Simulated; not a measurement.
The gradient vanishes at this geometry of MgH2.

```xyz
3

Mg     0.0000     0.0000     0.0002
H      1.6931     0.0000    -0.0001
H     -1.6931     0.0000    -0.0001
```
Charge 0, spin multiplicity 1.

Task: Minimum or saddle, according to CAM-B3LYP/def2-TZVP, restricted?

Result: Minimum. Harmonic wavenumbers (cm⁻¹): 468, 468, 1640, 1667.
